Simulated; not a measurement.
Fr4+, 83 electrons, occupied as [Xe] 4f14 5d9.75 6s2 6p3 7p0.25 (fractional occupations, a model configuration). All-electron calculation, non-relativistic Kohn-Sham, Tao-Mo meta-GGA, spin-polarised, spherical densities, point nucleus; open shells are filled with parallel spins first (spin-orbit coupling, left out, can overturn this in heavy ions); meta-GGA in the generalised Kohn-Sham scheme; relativity is left out, which matters for an element this heavy. Program: a radial shooting solver on a logarithmic mesh with Libxc functionals.

Radial electron density D(r) = 4 pi r^2 rho(r):

r (bohr),D(r) (e/bohr),spin D(r)
0.002419,22.91,-0.0000399
0.002816,28.98,-0.0000314
0.003305,36.67,-0.00000296
0.003878,45.73,0.0000636
0.004551,56.06,0.000200
0.005341,67.37,0.000462
0.006268,79.14,0.000936
0.007297,90.01,0.00171
0.008563,100.1,0.00307
0.01005,107.7,0.00528
0.01179,112.0,0.00875
0.01384,112.4,0.0139
0.01624,109.7,0.0213
0.01906,105.9,0.0312
0.02219,103.9,0.0424
0.02603,106.6,0.0551
0.03055,116.1,0.0658
0.03585,131.4,0.0708
0.04207,147.8,0.0666
0.04937,158.6,0.0525
0.05748,159.0,0.0357
0.06745,149.8,0.0277
0.07916,138.4,0.0453
0.09289,134.9,0.0918
0.109,142.6,0.143
0.1279,152.3,0.152
0.1489,149.8,0.0981
0.1748,130.0,0.0169
0.2051,105.4,0.0150
0.2407,95.27,0.149
0.2824,102.8,0.314
0.3314,110.1,0.314
0.3858,99.94,0.131
0.4528,73.09,-0.00597
0.5314,46.97,0.186
0.6236,34.08,0.614
0.7317,31.37,0.836
0.8587,28.95,0.605
1.008,22.41,0.269
1.173,14.90,0.381
1.377,9.166,1.09
1.616,6.240,1.94
1.896,4.593,2.26
2.225,3.038,1.83
2.611,1.604,1.08
3.039,0.6996,0.517
3.567,0.2687,0.226
4.186,0.1306,0.124
4.912,0.07221,0.0715
5.764,0.03128,0.0312
6.764,0.008996,0.00899
7.875,0.001752,0.00175
9.241,0.0001826,0.000183

D(r) has 4 maxima, at r = 0.0130, 0.0535, 0.135, 0.331 bohr, and minima at 0.0224, 0.0900, 0.241 bohr, inside which lie 1.92, 11.45, 30.75 electrons.

Cost: the calculation behind this took 0.35 s (wall time) on one thread (processor not recorded).
